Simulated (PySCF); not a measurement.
Working out the ionisation energy of Fr

Fr [Rn] 7s1 (2S) → Fr⁺ [Rn] (1S). Computed with PySCF 2.14 in ANO-RCC-VTZP (9s8p5d3f2g, 97 functions), with the spin-free X2C one-electron Hamiltonian (Gaussian nucleus). Frozen: [Xe] 4f14 5d10. Energies in hartree (1 hartree = 27.21139 eV):

```
            part     Fr (lower)    Fr⁺ (upper)
             UHF  -24257.529024  -24257.397629
CCSD correlation      -0.165302      -0.153858
             (T)      -0.004863      -0.003938
```

Problem. What does Hartree-Fock give?

Solution. (-24257.397629) − (-24257.529024) = 0.131395 hartree = 3.575 eV.

Problem. What do CCSD and CCSD(T) give?

Solution. The CCSD correlation energies differ by 0.011444 hartree = 0.311 eV and the triples by 0.000925 hartree = 0.025 eV, so CCSD gives 3.886 eV and CCSD(T) 3.911 eV.

Measured between the centres of the two terms (NIST): 4.073 eV, so CCSD(T) (valence and next inner shell) is off by -0.162 eV.

What remains against the reference includes basis incompleteness, the frozen core and higher excitations.
